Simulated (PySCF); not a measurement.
The aim was a calculation of Cl$_{3}$In (SMILES [Cl][In]([Cl])[Cl]), singlet, at a GFN2-xTB geometry (such geometries of metal compounds can be far from the true shape) (all electrons, no relativity) with CASSCF(8,7)/STO-3G (PySCF).

Here is a job for PySCF.
```python
from pyscf import gto, scf, mcscf
import numpy

mol = gto.Mole()
mol.atom = '''
    In    0.000000   -0.000000   -0.000000
    Cl    2.246753   -0.224486   -0.417939
    Cl   -0.933044   -1.013824    1.836996
    Cl   -1.313709    1.238310   -1.419057
'''
mol.basis = 'sto-3g'
mol.charge = 0
mol.spin = 0
mol.verbose = 4
mol.build()

mf = scf.RHF(mol)
mf.kernel()
mc = mcscf.CASSCF(mf, 7, 8)
mc.fix_spin_(ss=0.0)
mc.max_cycle_macro = 1
mc.kernel()
occ = numpy.linalg.eigvalsh(mc.fcisolver.make_rdm1(mc.ci, mc.ncas, mc.nelecas))[::-1]
ss = mc.fcisolver.spin_square(mc.ci, mc.ncas, mc.nelecas)[0]
print('natural occupations', occ.round(4), ' <S^2>', round(ss, 4))
```

What the program printed (banner, timings and long lists left out):

```
max_cycle_macro = 1
max_cycle_micro = 4
conv_tol = 1e-07
conv_tol_grad = None
orbital rotation max_stepsize = 0.02
orbital rotation threshold for CI restart = 0.01
augmented hessian ah_max_cycle = 30
augmented hessian ah_conv_tol = 1e-12
augmented hessian ah_linear dependence = 1e-14
augmented hessian ah_level shift = 1e-08
augmented hessian ah_start_tol = 2.5
augmented hessian ah_start_cycle = 3
augmented hessian ah_grad_trust_region = 3
kf_trust_region = 3
kf_interval = 4
ci_response_space = 4
ci_grad_trust_region = 3
with_dep4 0
natorb = False
canonicalization = True
sorting_mo_energy = False
ao2mo_level = 2
internal_rotation = False
******** <class 'pyscf.fci.addons.SpinPenaltyFCISolver'> ********
max. cycles = 50
conv_tol = 1e-08
davidson only = True
linear dependence = 1e-12
level shift = 0.001
max iter space = 12
nroots = 1
pspace_size = 400
spin = None
CASCI E = -7046.89307231367  S^2 = 0.0000000
Set conv_tol_grad to 0.000316228
macro iter   1 ( 21 JK    4 micro), CASSCF E = -7046.89590128536  dE = -2.82897168e-03  S^2 = 0.0000000
               |grad[o]|=0.0102  |grad[c]|=0.0662  |ddm|=0.0682  |maxRot[o]|=0.248
1-step CASSCF not converged,   1 macro ( 21 JK   4 micro) steps
CASSCF canonicalization
Density matrix diagonal elements [1.99732077 1.99828882 1.99759761 1.99245304 0.00411687 0.00673482
 0.00348806]
CASSCF energy = -7046.89590128536
CASCI E = -7046.89590128536  E(CI) = -10.5257133706755  S^2 = 0.0000000
natural occupations [1.9983e+00 1.9976e+00 1.9974e+00 1.9924e+00 8.3000e-03 4.0000e-03
 1.9000e-03]  <S^2> 0.0
```

Q: Why isn't this the intended calculation, and what should change?

A: max_cycle_macro is too small. The run doesn't converge: `1-step CASSCF not converged,   1 macro ( 21 JK   4 micro) steps`. Mend: leave the default.
```diff
 mc.fix_spin_(ss=0.0)
-mc.max_cycle_macro = 1
 mc.kernel()
```
The mended run converges to -7046.90760 Eh.
